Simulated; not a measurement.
A set of 12 reactions (ligand exchange), with CCSD(T)/CBS values in kJ/mol:

| reaction | ΔE |
| --- | --- |
| `[SiH3][SnH2][CH2]Cl` + `COB(N)O` → `COB(N)O[SiH3]` + `Cl[CH2][SnH3]` | -54.7 |
| `COB(S)O[SiH3]` + `O[SiH3]` → `[SiH3]OB(S)O[SiH3]` + CH₃OH | 7.3 |
| `[F][GeH2][GaH2]` + `BCS` → `BC[S][GeH2][F]` + `[GaH3]` | -24.1 |
| `[SiH3][S][SnH3]` + `OBO` → `OB[O][SnH3]` + `[SiH3]S` | 38.8 |
| `N[Si](N)(N)N` + H–F → `N[Si](N)(N)F` + NH₃ | -98.5 |
| `C[SiH](N)[SiH2]N` + `C=N` → `C=N[SiH2]N` + `C[SiH2]N` | -57.7 |
| `[SiH3][SnH2][CH2]Cl` + `[OH][AlH][SiH3]` → `[SiH3][O][AlH][SiH3]` + `Cl[CH2][SnH3]` | -73.2 |
| `S[SiH2]CCl` + `OCS` → `SCO[SiH2]S` + `CCl` | -112.2 |
| `B[CH2][AlH][CH3]` + `OC(F)Cl` → `BOC(F)Cl` + `[CH3][AlH][CH3]` | -80.6 |
| `BSBS` + `BNC` → `BN(B)C` + `SBS` | -18.9 |
| `CC1([SiH3])BC1` + `[OH][In]([SH])[Cl]` → `[SiH3][O][In]([SH])[Cl]` + `CC1BC1` | -86.1 |
| `C[S][Ge][OH]` + NH₃ → `C[S][Ge][NH2]` + H₂O | 16.6 |

Program: an electronic-structure code. Geometries: PBE0-D4/def2-TZVP. ΔE: electronic, gas phase. CCSD(T)/CBS adds triple-zeta CCSD(T) − MP2 to the extrapolated MP2 energy (def2 sets, frozen cores). This one scheme is used for every species. Functionals use def2-TZVPP. B3LYP here is the variant with VWN-RPA as its local correlation; programs differ in this. Elements past krypton have def2 core potentials. For Ga, Ge, In, Sn outer-core shells are correlated without core-valence functions, which leaves a few kJ/mol of doubt a bond. Scalar relativity is left out up to krypton. One conformer a species, not always the lowest.

Q: Give the mean, mean absolute and largest difference (level minus CCSD(T)/CBS, kJ/mol) for: PBE-D4, r2SCAN-D4, PBE0-D4, B3LYP-D4, r2SCAN, PBE0, B3LYP, MP2/def2-TZVPP, CCSD/def2-TZVPP, CCSD(T)/def2-TZVPP, HF/def2-QZVPP, MP2/def2-QZVPP, HF/CBS(def2), MP2/CBS(def2). (Best estimate.)

A: The calculation gave: 
```
             level   mean  mean absolute  largest
            PBE-D4    9.7            9.7     18.8
         r2SCAN-D4    1.3            3.0     -7.6
           PBE0-D4    6.1            6.3     12.4
          B3LYP-D4   -1.4            3.2      6.2
            r2SCAN    1.2            2.9     -8.9
              PBE0    5.7            6.3     10.2
             B3LYP   -2.2            5.5    -12.8
    MP2/def2-TZVPP   -1.8            3.5     -7.9
   CCSD/def2-TZVPP   -3.1            3.7     -9.8
CCSD(T)/def2-TZVPP   -1.2            2.1     -5.9
     HF/def2-QZVPP  -16.1           17.1    -37.5
    MP2/def2-QZVPP   -1.4            3.1     -9.2
      HF/CBS(def2)  -16.3           17.2    -37.9
     MP2/CBS(def2)   -0.5            3.0     -9.0
```

The largest T1 diagnostic in the set is 0.015, for `BSBS` (customary mark 0.02).

CCSD(T)/CBS is a level of theory with its own doubt, and the functionals carry their triple-zeta basis error, so these figures describe this set and don't rank the functionals.

Wall-clock times of runs on species here (2 to 15 atoms): PBE-D4/def2-TZVPP single point (45 runs), 0.2 to 7.5 s each on 2 to 4 threads, plus one NVIDIA H100 GPU for 4 of the runs; B3LYP-D4/def2-TZVPP single point (45 runs), 0.25 to 10 s each on 2 to 4 threads, plus one NVIDIA H100 GPU for 4 of the runs; r2SCAN-D4/def2-TZVPP single point (45 runs), 0.45 to 11 s each on 2 to 4 threads, plus one NVIDIA H100 GPU for 4 of the runs; CCSD(T)/def2-TZVPP single point (45 runs), 0.25 s to 5.1 min each on 2 to 4 threads, plus one NVIDIA H100 GPU for 10 of the runs; CCSD(T)/def2-QZVPP single point (13 runs), 0.75 to 87 s each on 2 threads, plus one NVIDIA H100 GPU for 6 of the runs; PBE0-D4/def2-TZVP vibrational analysis (30 runs), 0.8 s to 4 min each on 2 to 4 threads. They ran on various AMD EPYC, Arm Neoverse and Intel Xeon processors (where recorded). Some hosts and some GPUs were shared, so the times are rough. The program was a development build.
